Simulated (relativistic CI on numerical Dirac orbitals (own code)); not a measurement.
## Calculated levels, Db LXXVIII

These numbers are calculated, not measured: Dirac-Coulomb-Breit CI, orbitals from a KLI potential per configuration, model QED (radiative potential, 1s self-energy scaled to tabulated hydrogen-like ionisation energies), unscaled Slater integrals (own radial code, finite nucleus).

Configuration list (outside the closed core [Ne]): 3s²3p⁶3d¹⁰, 3s²3p⁶3d⁹4s, 3s²3p⁶3d⁹4p, 3s²3p⁶3d⁹4d, 3s²3p⁵3d¹⁰4s, 3s²3p⁶3d⁹4f, 3s²3p⁶3d⁸4s², 3s²3p⁵3d¹⁰4p, 3s²3p⁶3d⁸4s4p, 3s²3p⁵3d¹⁰4d, 3s²3p⁶3d⁸4s4d, 3s²3p⁶3d⁹5s, 3s²3p⁶3d⁸4p², 3s²3p⁵3d⁹4s², 3s²3p⁵3d¹⁰4f, 3s²3p⁶3d⁹5p, 3s3p⁶3d¹⁰4s, 3s²3p⁶3d⁸4p4d, 3s²3p⁶3d⁹5d, 3s²3p⁵3d⁹4s4p, 3s²3p⁶3d⁹5f, 3s²3p⁶3d⁹5g, 3s²3p⁶3d⁸4d², 3s3p⁶3d¹⁰4p, 3s²3p⁵3d⁹4s4d, 3s²3p⁵3d⁹4p², 3s²3p⁴3d¹⁰4s², 3s²3p⁶3d⁹6s, 3s3p⁶3d⁹4s², 3s²3p⁵3d¹⁰5s, 3s²3p⁵3d⁹4p4d, 3s²3p⁶3d⁹6p, 3s3p⁶3d¹⁰4d, 3s²3p⁶3d⁹6d, 3s²3p⁴3d¹⁰4s4p, 3s²3p⁵3d¹⁰5p. Levels of other configurations are missing.

| No. | Configuration | Term | J | E (Ry) | % | Next component (%) | jj configuration (%) |
| --- | --- | --- | --- | --- | --- | --- | --- |
| 1 | 3s²3p⁶3d¹⁰ | ¹S | 0 | 0.000 | 100 |  | closed (100) |
| 2 | 3s²3p⁶3d⁹4s | ³D | 3 | 259.899 | 100 |  | 3d5/2^5 4s (100) |
| 3 | 3s²3p⁶3d⁹4s | ¹D | 2 | 260.155 | 59 | 41 ³D | 3d5/2^5 4s (100) |
| 4 | 3s²3p⁶3d⁹4p | ³P° | 2 | 273.464 | 49 | 35 ³D° | 3d5/2^5 4p1/2 (100) |
| 5 | 3s²3p⁶3d⁹4p | ³F° | 3 | 273.562 | 45 | 33 ¹F° | 3d5/2^5 4p1/2 (100) |
| 6 | 3s²3p⁶3d⁹4s | ³D | 1 | 285.780 | 100 |  | 3d3/2^3 3d5/2^6 4s (100) |
| 7 | 3s²3p⁶3d⁹4s | ³D | 2 | 285.915 | 59 | 41 ¹D | 3d3/2^3 3d5/2^6 4s (100) |
| 8 | 3s²3p⁶3d⁹4p | ³F° | 2 | 299.277 | 75 | 19 ¹D° | 3d3/2^3 3d5/2^6 4p1/2 (100) |
| 9 | 3s²3p⁶3d⁹4p | ³D° | 1 | 299.774 | 50 | 33 ¹P° | 3d3/2^3 3d5/2^6 4p1/2 (100) |
| 10 | 3s²3p⁶3d⁹4p | ³F° | 4 | 323.498 | 100 |  | 3d5/2^5 4p3/2 (100) |
| 11 | 3s²3p⁶3d⁹4p | ¹D° | 2 | 323.602 | 46 | 40 ³P° | 3d5/2^5 4p3/2 (98) |
| 12 | 3s²3p⁶3d⁹4p | ¹P° | 1 | 323.719 | 58 | 30 ³P° | 3d5/2^5 4p3/2 (97) |
| 13 | 3s²3p⁶3d⁹4p | ³D° | 3 | 324.134 | 71 | 27 ¹F° | 3d5/2^5 4p3/2 (100) |
| 14 | 3s²3p⁵3d¹⁰4s | ³P° | 2 | 331.847 | 98 | 1 3s²3p⁶3d⁹4p ³P° | 3p3/2^3 4s (98) |
| 15 | 3s²3p⁵3d¹⁰4s | ¹P° | 1 | 332.326 | 65 | 33 ³P° | 3p3/2^3 4s (97) |
| 16 | 3s²3p⁶3d⁹4d | ³P | 1 | 340.940 | 40 | 31 ³S | 3d5/2^5 4d3/2 (83) |
| 17 | 3s²3p⁶3d⁹4d | ³D | 2 | 341.994 | 45 | 24 ³P | 3d5/2^5 4d3/2 (89) |
| 18 | 3s²3p⁶3d⁹4d | ³G | 4 | 342.123 | 51 | 40 ¹G | 3d5/2^5 4d3/2 (100) |
| 19 | 3s²3p⁶3d⁹4d | ³F | 3 | 342.633 | 50 | 23 ¹F | 3d5/2^5 4d3/2 (100) |
| 20 | 3s²3p⁵3d¹⁰4p | ³D | 2 | 345.811 | 45 | 30 ¹D | 3p3/2^3 4p1/2 (89) |
| 21 | 3s²3p⁵3d¹⁰4p | ³P | 1 | 346.077 | 41 | 25 ³S | 3p3/2^3 4p1/2 (83) |
| 22 | 3s²3p⁶3d⁹4p | ³P° | 0 | 349.060 | 100 |  | 3d3/2^3 3d5/2^6 4p3/2 (100) |
| 23 | 3s²3p⁶3d⁹4p | ³F° | 3 | 349.547 | 53 | 40 ¹F° | 3d3/2^3 3d5/2^6 4p3/2 (100) |
| 24 | 3s²3p⁶3d⁹4p | ³P° | 1 | 349.555 | 52 | 41 ³D° | 3d3/2^3 3d5/2^6 4p3/2 (100) |
| 25 | 3s²3p⁶3d⁹4p | ³D° | 2 | 349.908 | 53 | 20 ¹D° | 3d3/2^3 3d5/2^6 4p3/2 (100) |
| 26 | 3s²3p⁶3d⁹4d | ¹P | 1 | 351.358 | 56 | 27 ³S | 3d5/2^5 4d5/2 (100) |
| 27 | 3s²3p⁶3d⁹4d | ³G | 5 | 351.537 | 100 |  | 3d5/2^5 4d5/2 (100) |
| 28 | 3s²3p⁶3d⁹4d | ³D | 3 | 352.066 | 61 | 36 ¹F | 3d5/2^5 4d5/2 (100) |
| 29 | 3s²3p⁶3d⁹4d | ¹D | 2 | 352.235 | 48 | 44 ³P | 3d5/2^5 4d5/2 (100) |
| 30 | 3s²3p⁶3d⁹4d | ³F | 4 | 352.287 | 80 | 20 ¹G | 3d5/2^5 4d5/2 (100) |

Energies count from the lowest computed level; ° marks odd parity. Filled j subshells are mostly left out of the jj labels.

The mean weight of the leading LS term, summed over parents, in these 30 levels is 65 %, and that of the leading jj configuration (from the same eigenvectors) 98 %, so jj coupling describes them better and the LS labels are nominal.

At this charge energies of transitions that change n are usually good to better than 1 %, and those within a shell (Δn = 0) to a few per cent.

LS names give the leading component of a level, which can be under half, so a name can repeat, a term be missing and a line seem to break the LS rules.

Time and hardware: the run behind this took 3.5 s (wall time) on one thread (processor not recorded).
